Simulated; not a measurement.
At0.25+, configuration [Hg] 6p(up 2.75, down 2) (fractional occupations, a model configuration).

All-electron calculation, scalar-relativistic Kohn-Sham, LDA (Slater exchange, Perdew-Wang correlation), spin-polarised, spherical densities, finite nucleus; Fermi nuclear charge, rms radius 5.5391 fm. Program: a radial shooting solver on a logarithmic mesh with Libxc functionals.

Energy parts (hartree):
| part | energy |
|---|---|
| total | -22847.9312 |
| kinetic | 26076.0980 |
| electron-nucleus | -57235.6700 |
| Hartree | 8710.7292 |
| exchange-correlation | -399.0883 |

Orbitals (lengths in bohr, moments of r in powers of bohr):
orbital  occ.  eigenvalue (hartree)       <r^4>
1s up       1             -3520.060   2.961e-07
1s down     1             -3520.059   2.961e-07
2s up       1             -638.3362  0.00004206
2s down     1             -638.3359  0.00004206
2p up       3             -543.3953  0.00003572
2p down     3             -543.3949  0.00003572
3s up       1             -155.7992    0.001500
3s down     1             -155.7988    0.001500
3p up       3             -128.8509    0.001701
3p down     3             -128.8505    0.001701
3d up       5             -102.5088    0.001305
3d down     5             -102.5085    0.001305
4s up       1             -36.72215     0.03197
4s down     1             -36.72162     0.03197
4p up       3             -27.89004     0.04325
4p down     3             -27.88947     0.04324
4d up       5             -18.03244     0.05671
4d down     5             -18.03181     0.05671
4f up       7              -7.24004     0.08091
4f down     7              -7.23936     0.08090
5s up       1              -6.93429      0.6885
5s down     1              -6.93285      0.6882
5p up       3              -4.37561       1.189
5p down     3              -4.37397       1.187
5d up       5              -1.54016       3.417
5d down     5              -1.53671       3.390
6s up       1              -0.80217       27.26
6s down     1              -0.78953       27.21
6p up    2.75              -0.32686       94.05
6p down     2              -0.31338       97.16

The highest occupied level is 6p down at -8.527 eV. Spin moment in Bohr magnetons: 0.75. The density falls to 0.001 e/bohr^3 at r = 4.57 bohr.

The run behind this took 0.31 s on one thread (processor not recorded).
